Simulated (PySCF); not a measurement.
Input for PySCF:
```python
from pyscf import gto, scf, ci

mol = gto.Mole()
mol.atom = '''
    C    -0.00000000   -0.00000000   -0.64624071
    N     0.00000000    0.00000000    0.55392061
'''
mol.basis = '6-311g**'
mol.charge = -1
mol.verbose = 4
mol.build()

mf = scf.RHF(mol)
mf.kernel()

myci = ci.CISD(mf)
myci.kernel()
print('E(CISD) = %.10f' % myci.e_tot)
```

Task: Give the SCF-reference Mulliken (on the basis functions themselves) charges in atom order at the level PySCF with CISD/6-311G**.

Result: C1 -0.45, N2 -0.55

Task: Give the total energy at the level CISD/6-311G**.

Result: -92.6276 Eh

Task: Give the SCF-reference HOMO-LUMO gap at the level CISD/6-311G**.

Result: 17.46 eV

Task: Estimate the nuclear repulsion energy that CISD/6-311G** returns for this input.

Result: 18.5187 Eh

Task: Estimate the SCF-reference HOMO energy that CISD/6-311G** returns for this input.

Result: -4.40 eV

Task: What is the computed number of basis functions (CISD/6-311G**)?

Result: 36
